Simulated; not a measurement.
Results at the PBE0-D4/def2-TZVP geometry: HOMO–LUMO gap (ωB97M-V/def2-TZVPP) 12.70 eV; size of the dipole moment (B3LYP/def2-TZVPP) 1.14 D; HOMO–LUMO gap (B3LYP/def2-TZVPP) 7.51 eV.

Each molecule was computed in one conformer, which needn't be the lowest.

Problem. Which molecule gave them?
A. `C[C@H]1O[C@H](S)S1`
B. `N#CC(F)Br`
C. `CCBSC`
D. `O=CO[SiH](F)Br`

Solution. D. The others give `N#CC(F)Br`: 11.86, 2.60, 6.90; `CCBSC`: 10.93, 1.90, 6.40; `C[C@H]1O[C@H](S)S1`: 10.37, 1.68, 5.62.

B3LYP here is the variant with VWN-RPA as its local correlation; programs differ in this.

Wall time of a run on species here: PBE0-D4/def2-TZVP vibrational analysis, 2.1 min. It ran on 2 threads of Arm Neoverse V1. Shared host; development build.
